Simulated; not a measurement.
Isolated molecules relaxed with PBE0-D4/def2-TZVP; ΔE leaves out vibrations. CCSD(T)/CBS is the MP2 limit (def2-TZVPP, def2-QZVPP) plus CCSD(T) − MP2 in def2-TZVPP, frozen cores. This one scheme is used for every species. Functionals use def2-TZVPP. B3LYP here is the variant with VWN-RPA as its local correlation; programs differ in this. HSE06 is defined as in plane-wave codes.

`Fc1c(F)c(F)c(F)c(F)c1F` + CH₄ → `Cc1c(F)c(F)c(F)c(F)c1F` + H–F  (formal exchange of groups at a C–F bond)

```csv
level,ΔE (kJ/mol),difference from CCSD(T)/CBS
LDA (SPW92),-71.0,18.1
PBE-D4,-68.1,21.0
revPBE-D4,-71.5,17.6
BLYP-D4,-64.0,25.1
r2SCAN-D4,-66.8,22.3
B97M-V,-61.9,27.2
PBE0-D4,-74.9,14.2
B3LYP-D4,-69.0,20.1
r2SCAN0-D4,-74.1,15.0
HSE06-D4,-74.6,14.5
BHLYP-D4,-73.5,15.6
CAM-B3LYP-D4,-68.9,20.2
ωB97X-V,-70.8,18.3
ωB97M-V,-73.4,15.7
B2PLYP,-73.0,16.1
revPBE,-58.9,30.2
BLYP,-53.6,35.5
r2SCAN,-65.2,23.9
PBE0,-70.4,18.7
B3LYP,-61.0,28.1
r2SCANh,-68.1,21.0
r2SCAN0,-72.2,16.9
HSE06,-70.3,18.8
BHLYP,-67.4,21.7
CAM-B3LYP,-64.2,24.9
LC-ωPBE,-71.8,17.3
RPA@PBE/def2-TZVPP,-76.6,12.5
HF/def2-SVP,-67.0,22.1
MP2/def2-SVP,-85.4,3.7
CCSD/def2-SVP,-75.5,13.6
CCSD(T)/def2-SVP,-75.7,13.4
HF/def2-TZVPP,-64.3,24.8
MP2/def2-TZVPP,-95.9,-6.8
CCSD/def2-TZVPP,-81.9,7.2
CCSD(T)/def2-TZVPP,-83.3,5.8
HF/def2-QZVPP,-64.2,24.9
MP2/def2-QZVPP,-99.2,-10.1
SCS-MP2/def2-QZVPP,-89.8,-0.7
HF/CBS(def2),-64.1,25.0
CCSD/CBS(def2),-87.7,1.4
CCSD(T)/CBS,-89.1,0
```

Largest T1 diagnostic among the species: 0.013.

The D4 term adds −8.0 kJ/mol with B3LYP and −4.6 kJ/mol with PBE0; it sums over pairs of atoms, weighted by their polarisabilities, and B3LYP, whose exchange is more repulsive, gets the larger term. From BLYP to BHLYP (50 % exact exchange), in def2-TZVPP and without D4, ΔE moves by −13.8 kJ/mol.

CCSD(T)/CBS has its own doubt, a few kJ/mol and more with outer-core shells, so smaller differences from it don't rank the levels.

Wall-clock times of runs on species here (2 to 15 atoms): revPBE-D4/def2-TZVPP single point (4 runs), 0.15 to 5.5 s each on 2 to 4 threads, plus one NVIDIA H100 GPU for 2 of the runs; PBE-D4/def2-TZVPP single point (4 runs), 0.2 to 7 s each on 2 to 4 threads, plus one NVIDIA H100 GPU for 2 of the runs; CCSD(T)/def2-QZVPP single point (2 runs), 0.75 to 4.8 s each on 2 threads; PBE0-D4/def2-TZVP vibrational analysis (4 runs), 1.2 s to 3.7 min each on 2 to 4 threads, plus one NVIDIA H100 GPU for 2 of the runs. The processor was AMD EPYC 7R13 (where recorded). Some hosts and some GPUs were shared, and the program was a development build.
